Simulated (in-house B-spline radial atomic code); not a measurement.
## No⁵⁺: [Ar] (3d3/2)4 (3d5/2)5 4s2 4p6 4d10 4f14 5s1 5p6 5d10 5f13 6s2 6p6 (with a hole in an inner shell)

Level of theory: Dirac-Hartree-Fock, average of the jj configuration, Fermi nucleus of rms radius 5.89892 fm; calculated with a B-spline radial code for spherical atoms.

Effective charges: Z_r = [3n² - l(l+1)]/(2<r>) from the radius, Z_e = n√(-2ε) from the energy, and Slater's rules. Values are occupation-weighted means over j. An effective charge above Z reflects the relativistic contraction of the inner shells.

```csv
shell,electrons,ε (eV),<r> (bohr),Z_r,Z_e,Slater
1s,2,-150610,0.01162,129.09,105.21,101.70
2s,2,-29677,0.04781,125.49,93.41,97.85
2p,6,-24384,0.04585,109.05,84.67,97.85
3s,2,-7933.5,0.1249,108.05,72.44,90.75
3p,6,-6454.2,0.1303,95.90,65.34,90.75
3d,9,-5106.6,0.1212,86.62,58.12,81.20
4s,2,-2257.5,0.2685,89.38,51.52,75.10
4p,6,-1760.4,0.2898,79.35,45.50,75.10
4d,10,-1244.5,0.3012,69.72,38.26,63.85
4f,14,-774.02,0.2893,62.21,30.17,52.45
5s,1,-601.05,0.5454,68.76,33.23,45.70
5p,6,-429.49,0.6096,59.88,28.09,45.70
5d,10,-249.01,0.702,49.15,21.39,32.85
6s,2,-142.36,1.165,46.35,19.41,15.05
6p,6,-96.033,1.396,37.97,15.94,15.05
5f,13,-86.962,0.9029,34.89,12.64,21.80
```

The least bound orbital is 5f7/2 at -85.49 eV, while the most diffuse is 6p3/2 (<r> = 1.466 bohr against 0.9129 bohr): energy order and size order differ. The part-filled 3d shell lies below the filled 6p shell in orbital energy.

For the 1s electron the small component carries 16.3 % of the norm, the zero-frequency Breit interaction raises the level by 739.5 eV, self-energy by 541.2 eV, and vacuum polarisation lowers it by 159.3 eV.

Timing: the calculation behind this took 2 s on one thread (processor not recorded).
